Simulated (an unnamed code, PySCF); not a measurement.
Ga(H)2(F)(MeCN) (C2H5FGaN), SMILES CC#N.[F][GaH2] (of its parts, which are bonded in the computed structure), neutral, multiplicity 1. Atoms are numbered in the order given.

```xyz
10

Ga    -0.9439     0.0817    -1.0158
H     -0.9155    -1.3411    -1.6742
H     -2.1732     0.7784    -0.3360
F      0.2198     1.2247    -1.7325
C      1.9591    -0.5672     2.7140
C      1.0189    -0.4176     1.6074
N      0.2826    -0.2958     0.7323
H      1.9404     0.3390     3.3359
H      2.9723    -0.7150     2.3141
H      1.6757    -1.4364     3.3242
```

The structure is a stationary point at ωB97X-D3(BJ)/def2-SVP. The structure was generated by enumeration; whether it is a known compound was not checked.

Two levels are set side by side: PBE-D3(BJ)/def2-SVP (unnamed code) and ωB97X-D3(BJ)/def2-SVP (PySCF). Each level has its own optimised geometry; the coordinates shown are those of the second. Differences are taken from unrounded values.

```csv
quantity,ωB97X-D3(BJ),PBE-D3(BJ),PBE-D3(BJ) minus ωB97X-D3(BJ)
mean bond length (Å),1.444,1.452,0.008
bond Ga1–F4 (Å),1.782,1.796,0.015
bond Ga1–N7 (Å),2.169,2.170,0.001
bond C5–C6 (Å),1.460,1.450,-0.009
bond C6–N7 (Å),1.150,1.165,0.015
bond Ga1–H2 (Å),1.568,1.580,0.012
bond Ga1–H3 (Å),1.568,1.580,0.012
bond C5–H8 (Å),1.099,1.108,0.009
bond C5–H9 (Å),1.099,1.108,0.009
bond C5–H10 (Å),1.099,1.108,0.009
```

Exact exchange shortens and stiffens bonds; PBE has none. Differences between two approximate levels are no errors against the true value.
